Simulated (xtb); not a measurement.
xtb was given this input:
```
$ xtb mol.xyz --gfn 2 --chrg 1 --json

# file mol.xyz
4

Si    -0.94269567     0.01012546    -0.02707879
Cl     0.98099277    -0.01053681     0.02817887
H     -1.72598901     1.23865864    -0.06654742
H     -1.75314884    -1.20128934    -0.03339030
```

Problem. What is the computed HOMO-LUMO gap (GFN2-xTB (xtb))?

Solution. 3.99 eV

Problem. What total energy does GFN2-xTB give?

Solution. -6.8863 Eh

Problem. Give the partial charges in atom order at the level GFN2-xTB.

Solution. Si1 0.56, Cl2 0.21, H3 0.12, H4 0.12
